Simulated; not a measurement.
A geometry optimisation was started from the structure below. CuCl2 (intended: SMILES [Cl][Cu][Cl]), positions of Cu1 and Cl2 exchanged.

```xyz
3

Cu     1.4551     0.3576    -1.3768
Cl     0.0000     0.0000     0.0001
Cl    -1.4551    -0.3576     1.3767
```
Charge 0, spin multiplicity 2.

Calculation: PBE0/def2-TZVP, unrestricted.

After 6 energy evaluations the energy has fallen by 71.9 kJ/mol and it ends as a unit of ClCu + Cl held by a long Cl2···Cl3 bond of 2.68 Å. Against the start: No longer counted as bonds: Cl2–Cl3 (2.03 → 2.68 Å). The end point (C∞v): saddle of order 2, 74i, 74i cm⁻¹. The lowest imaginary mode moves mainly Cl2. The symmetry of the start probably held the run here.
Displaced along the imaginary mode, the structure relaxes by a further 221.8 kJ/mol and now the intended bonds are there. Newly counted as bonds: Cu1–Cl3 (4.76 → 2.06 Å). The end point (D∞h): minimum.

Final geometry:
Distances (Å): Cu1–Cl2 2.062, Cu1–Cl3 2.062; angles (°): Cl2–Cu1–Cl3 180.0.

At the end point <S²> = 0.76. The multiplicity was held at 2; other spin states were not compared, and one may lie lower. At the first point: Which piece holds the spin is not read from the run. At the end point: This linear structure has bending modes that are not degenerate, as happens for one component of a Π or Δ state; one real determinant describes such a state only in part. Bonds are judged by distance (1.2 times the sum of covalent radii, 1.32 for bridging hydrogen, 1.5 where pieces are held stiffly; atoms across a flat four-ring of two O, N, S or halogen bridges, and doubly bridged s-block atoms, are not joined).
